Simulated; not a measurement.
Question: Sg4+, configuration [Rn] 5f14 6d2. Calculated with a radial shooting solver on a logarithmic mesh with Libxc functionals: Dirac Kohn-Sham, PBE, spin-unpolarised, spherical densities, point nucleus; open shells fill j = l - 1/2 first. Some entries of the table are withheld. Estimate them.

| orbital | occ. | eigenvalue (eV) | <r^2> (bohr^2) | <r> (bohr) |
|---|---|---|---|---|
| 1s1/2 | 2 | -165981.0 | 0.0001687 | 0.01081 |
| 2s1/2 | 2 | -32876.05 | 0.002426 | 0.04451 |
| 2p1/2 | 2 | -31801.67 | 0.001610 | 0.03519 |
| 2p3/2 | 4 | -23805.19 | 0.002764 | 0.04757 |
| 3s1/2 | 2 | -8688.438 | 0.01591 | 0.1172 |
| 3p1/2 | 2 | -8208.749 | 0.01408 | 0.1092 |
| 3p3/2 | 4 | -6298.856 | 0.02008 | 0.1313 |
| 3d3/2 | 4 | -5600.717 | 0.01479 | 0.1122 |
| 3d5/2 | 6 | -5254.002 | 0.01634 | 0.1184 |
| 4s1/2 | 2 | -2425.286 | (1) | 0.2521 |
| 4p1/2 | 2 | -2202.314 | 0.07066 | 0.2487 |
| 4p3/2 | 4 | -1670.464 | 0.09545 | 0.2898 |
| 4d3/2 | 4 | -1336.787 | 0.09165 | 0.2821 |
| 4d5/2 | 6 | -1246.524 | 0.09890 | 0.2934 |
| 4f5/2 | 6 | -807.2342 | 0.08679 | 0.2738 |
| 4f7/2 | 8 | -781.3356 | 0.09004 | 0.2791 |
| 5s1/2 | 2 | -618.3321 | 0.2859 | 0.5054 |
| 5p1/2 | 2 | -523.6700 | 0.3016 | 0.5179 |
| 5p3/2 | 4 | -378.7429 | 0.4068 | 0.6019 |
| 5d3/2 | 4 | -244.7706 | 0.4751 | (2) |
| 5d5/2 | 6 | -223.8044 | 0.5156 | (3) |
| 6s1/2 | 2 | -130.6161 | 1.295 | 1.078 |
| 6p1/2 | 2 | -100.0776 | 1.543 | 1.174 |
| 6p3/2 | 4 | -74.2718 | 2.230 | 1.412 |
| 5f5/2 | 6 | -71.3964 | 0.8514 | 0.8488 |
| 5f7/2 | 8 | -67.6803 | 0.8991 | 0.8716 |
| 6d3/2 | 2 | -41.0457 | 3.849 | 1.844 |
| 6d5/2 | 0 | -38.9414 | 4.227 | 1.933 |

Answer: 
(1) 4s1/2 <r^2> (bohr^2): 0.07199
(2) 5d3/2 <r> (bohr): 0.6470
(3) 5d5/2 <r> (bohr): 0.6741

Cost: the run behind this took 0.27 s of wall time on one thread (processor not recorded).
